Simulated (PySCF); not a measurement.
A GIAO shielding run with PySCF 2.14 (density fitting, non-relativistic, gas phase) on `InChI=1S/C4H10OSi2/c1-2-4(1)3-6-5-7-4/h1-3,6-7H2`:

```
$ OMP_NUM_THREADS=1 python probes_run.py task.json out

{"job": {"kind": "nmr", "xc": "PBE0", "basis": "pcSseg-1"}, "charge": 0, "multiplicity": 1}
C     -1.525591     0.165812    -1.256784
C     -1.827890    -0.343826     0.112365
C     -0.422427     0.075663    -0.237259
C      0.632874    -1.014740    -0.411437
Si     2.061918    -0.634440     0.796225
O      1.708466     0.927957     1.144397
Si     0.332006     1.608243     0.575512
H     -1.521367    -0.543574    -2.072599
H     -1.893000     1.142622    -1.536427
H     -2.409202     0.278726     0.777178
H     -2.030407    -1.399602     0.227963
H      1.007199    -0.990649    -1.438952
H      0.195675    -2.003974    -0.270320
H      3.380196    -0.624338     0.173007
H      1.996813    -1.377483     2.050501
H     -0.412944     2.097298     1.730011
H      0.720683     2.648337    -0.373291
```

Hardware: 1 thread of an Intel Xeon, shared host. The job also computes population analyses, field gradients, ring-centre shieldings.

(1) How large is the calculation?

(2) How long does it take, and how much memory does it need?

## Answers

(1) 70 electrons, 183 basis functions and 995 auxiliary functions.

(2) 73 s of wall time, with 13 SCF cycles and 4 response iterations; peak memory 0.83 GiB. Times on a shared host scatter by some tens of per cent.
